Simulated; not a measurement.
Ideal-gas functions of `N[BH][SnH3]` at 800 K and 1 bar, from a frequency run at PBE0-D4/def2-TZVP.

Molar mass 149.58 g/mol, point group Cs (symmetry number 1), electronic degeneracy 1, moments of inertia 18.079, 190.049, 200.559 u Å². Harmonic wavenumbers (cm⁻¹, unscaled): 88, 179, 327, 383, 509, 564, 660, 690, 738, 739, 889, 916, 1140, 1354, 1646, 1896, 1920, 1924, 2610, 3591, 3684.

Use S(trans) = R[1.5 ln M + 2.5 ln T − 1.1517]; rotational temperatures θ = 24.2544 K / I; S(rot) = R[ln(√π/σ · √(T³/θAθBθC)) + 1.5]; for each mode x = 1.438777 ν̃/T, S = R[x/(eˣ − 1) − ln(1 − e⁻ˣ)] and H = RT x/(eˣ − 1); 1 cm⁻¹ = 0.0119627 kJ/mol; R = 8.31446 J/(mol·K).

Q: By hand: the entropy, in J/(mol·K).

A: Translation 191.8. Rotation: θ = 1.3416, 0.1276, 0.1209 K, giving 116.7. Vibration, mode by mode: 23.65, 17.77, 12.85, 11.58, 9.33, 8.54, 7.36, 7.03, 6.55, 6.54, 5.25, 5.04, 3.66, 2.71, 1.79, 1.25, 1.21, 1.20, 0.44, 0.10, 0.08, in all 133.9. Electronic 0.0. Sum 442.4 J/(mol·K).

Q: By hand: H − E and G − E in kJ/mol, counted from the electronic energy.

A: Zero-point energy ½ × 26447 × 0.0119627 = 158.2; thermal vibration 55.0; translation, rotation and pV give 4 RT = 26.6. H − E = 239.8 kJ/mol, and G − E = 239.8 − 800 × 442.4/1000 = -114.1 kJ/mol.

Vibration gives 30 % of the entropy, 23.7 J/(mol·K) of it from the mode under 150 cm⁻¹: soft modes count most, and the harmonic formula is weakest for them. The sum counts one conformer and one mirror image; others add a mixing term.

Wall-clock times of runs on this molecule (9 atoms): PBE0-D4/def2-TZVP relaxation, 24 s; PBE0-D4/def2-TZVP vibrational analysis, 1.8 min. They ran on 2 threads of Arm Neoverse V2. The hosts were shared, and the program was a development build.
